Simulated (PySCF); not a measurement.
Input for PySCF:
```python
from pyscf import gto, scf, mp

mol = gto.M(
    atom='''
C    -1.084175    0.007281   -0.006793
Si    0.783881   -0.005264    0.004912
H    -1.488756   -0.601483   -0.825077
H    -1.482201    1.022178   -0.130998
H    -1.498325   -0.390682    0.928073
''',
    basis='6-31g',
    charge=1,
    spin=0,
    verbose=4,
    cart=True,
)

mf = scf.RHF(mol)
mf.kernel()

pt = mp.MP2(mf)
pt.kernel()
print('E(MP2) = %.10f' % pt.e_tot)
mf.analyze()
```

Question: What does this run give for the SCF-reference HOMO energy, nuclear repulsion energy, total energy, SCF-reference HOMO-LUMO gap, number of basis functions?

Answer: 
| Item | Value |
|---|---|
| SCF-reference HOMO energy | -16.82 eV |
| nuclear repulsion energy | 42.2939 Eh |
| total energy | -656.621530 Ry |
| SCF-reference HOMO-LUMO gap | 10.73 eV |
| number of basis functions | 28 |
